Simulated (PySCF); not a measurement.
Here is a job for PySCF.
```python
from pyscf import gto, scf, cc

mol = gto.M(
    atom='''
F     1.043425    0.104440   -1.019132
C     0.181303    0.002029    0.012253
F     0.898898   -0.082705    1.150398
C    -1.079120   -0.767411   -0.138085
C    -1.104712    0.742973   -0.009503
H    -1.405127   -1.359014    0.702686
H    -1.284845   -1.203262   -1.102908
H    -1.448023    1.172681    0.918215
H    -1.327741    1.328433   -0.887379
''',
    basis='cc-pvdz',
    charge=0,
    spin=0,
    verbose=4,
    max_memory=1800,
)

mf = scf.RHF(mol)
mf.kernel()

mycc = cc.CCSD(mf, frozen=5)
mycc.kernel()
et = mycc.ccsd_t()
print('E(CCSD(T)) = %.10f' % (mycc.e_tot + et))
```

Task: Estimate the coupled-cluster correlation energy (without the perturbative part) that CCSD(T)/cc-pVDZ (PySCF) returns for this input.

Result: -0.8089 Eh

Task: Predict the number of basis functions from CCSD(T)/cc-pVDZ.

Result: 90

Task: Predict the SCF-reference HOMO energy from CCSD(T)/cc-pVDZ.

Result: -11.77 eV

Task: What is the computed SCF-reference Mulliken (on the basis functions themselves) charges in atom order (CCSD(T)/cc-pVDZ)?

Result: F1 -0.29, C2 0.48, F3 -0.29, C4 -0.09, C5 -0.09, H6 0.07, H7 0.07, H8 0.07, H9 0.07

Task: What T1 diagnostic does CCSD(T)/cc-pVDZ give?

Result: 0.010

Task: What SCF-reference HOMO-LUMO gap does CCSD(T)/cc-pVDZ give?

Result: 16.97 eV
